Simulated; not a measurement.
Results of a calculation; reference values are marked as such.
The neptunium ion Np4+, configuration [Rn] 5f3 (the NIST ground configuration). Level of theory: scalar-relativistic Kohn-Sham, SCAN, spin-polarised, spherical densities, finite nucleus; open shells are filled with parallel spins first (spin-orbit coupling, left out, can overturn this in heavy ions); meta-GGA in the generalised Kohn-Sham scheme; Fermi nuclear charge, rms radius 5.7436 fm (a radial shooting solver on a logarithmic mesh with Libxc functionals).

Unscreened Slater integrals over Kohn-Sham orbitals (eV). They are taken over the spin-up orbitals.

integral,value
"F0(5f,5f)",19.459
"F2(5f,5f)",9.7690
"F4(5f,5f)",6.3863
"F6(5f,5f)",4.6878
"F0(5f,6p)",16.092
"F2(5f,6p)",7.4248
"G2(5f,6p)",5.0552
"G4(5f,6p)",3.7471
"F0(5f,6s)",18.112
"G3(5f,6s)",5.9534
"F0(5f,5d)",22.729
"F2(5f,5d)",10.752
"F4(5f,5d)",6.9009
"G1(5f,5d)",12.667
"G3(5f,5d)",7.8243
"G5(5f,5d)",5.5818
"F0(6p,6p)",14.472
"F2(6p,6p)",7.9879
"F0(6p,6s)",15.638
"G1(6p,6s)",9.8984
"F0(6p,5d)",17.524
"F2(6p,5d)",5.9986
"G1(6p,5d)",1.7826
"G3(6p,5d)",1.7126
"F0(6s,6s)",17.315
"F0(6s,5d)",20.317
"G2(6s,5d)",3.5331
"F0(5d,5d)",28.495
"F2(5d,5d)",15.121
"F4(5d,5d)",10.308

Derived for the open shells (J is the average intra-shell exchange parameter used in DFT+U). 5f: F4/F2 = 0.654, F6/F2 = 0.480, J = (286 F2 + 195 F4 + 250 F6)/6435 = 0.8098 eV.

Timing: the calculation behind this took 0.61 s on one thread (processor not recorded).
